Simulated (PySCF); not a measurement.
## Removal energies of Po⁴⁺ from EOM-IP-GCCSD

Reference: closed-shell Po⁴⁺, [Xe] 4f14 5d10 6s2; one electron is removed. Calculated with PySCF 2.14, two-component X2C-1e with screened spin-orbit coupling, x2c-TZVPPall-2c with one added diffuse shell each of s, p, d, f type (12s12p10d4f, 126 functions); frozen [Kr] 4d10 4f14; the 26 highest virtual spinors dropped; of the others 106 kept and the rest restored at second order. No Breit or QED terms. Binding energies in eV.

```tsv
level	Koopmans
5d3/2	85.241
5d5/2	81.425
6s1/2	57.034
```

(1) How does correlation move these levels?

For comparison, the ionisation energy of Po⁴⁺ is 57 ± 1.9 eV (theoretical estimate listed by NIST; NIST Atomic Spectra Database, ionization energies).

Only part of the computed levels is shown.

Results:

(1) 5d3/2: second order 83.702, EOM-CCSD 84.229; 5d5/2: second order 80.013, EOM-CCSD 80.510; 6s1/2: second order 58.672, EOM-CCSD 58.631.

The PySCF run behind this lasted 19 s of wall time on 4 threads of Arm Neoverse V2. The host was shared with other jobs. Work shared with other runs, such as the integrals, isn't counted.
